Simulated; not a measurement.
Reactions of C₆H₁₄F₂Si, SMILES `CC(C)(C)C[Si](C)(F)F`.

Calculated with an electronic-structure code (gas phase, PBE0-D4/def2-TZVP geometries, no zero-point term in ΔE). CBS: MP2 limit from def2 TZ/QZ plus the TZ coupled-cluster correction, frozen cores. This one scheme is used for every species. Each species was taken in one conformer, which may not be the lowest.

Q: Order these by ΔE at CCSD(T)/CBS, lowest first. (Estimate.)
A. `CC(C)(C)C[Si](C)(F)F` + `CCC` → `CCCCC(C)(C)C` + `C[SiH](F)F`
B. `CC(C)(C)C[Si](C)(F)F` + H–F → `C[Si](F)(F)F` + `CC(C)(C)C`
C. `CC(C)(C)C[Si](C)(F)F` + HCl → `C[Si](F)(F)Cl` + `CC(C)(C)C`
D. `CC(C)(C)C[Si](C)(F)F` → `F[Si]F` + `CCC(C)(C)C`
E. `CC(C)(C)C[Si](C)(F)F` + H₂ → `C[SiH](F)F` + `CC(C)(C)C`
F. `CC(C)(C)C[Si](C)(F)F` + `CC(C)(C)O[Si]O` → `CC(C)(C)O[Si]OC(C)(C)C` + `C[Si](C)(F)F`

A: B (-160.9 kJ/mol), C (-108.1 kJ/mol), E (-20.1 kJ/mol), F (+15.7 kJ/mol), A (+41.7 kJ/mol), D (+202.9 kJ/mol).

Largest T1 diagnostic: 0.015, for `F[Si]F`.

Wall times of runs on species here: PBE0-D4/def2-TZVP vibrational analysis (9 runs), 0.15 s to 2.1 min each. They ran on 2 to 4 threads of various AMD EPYC, Arm Neoverse and Intel Xeon processors (where recorded). Some shared hosts; development build.
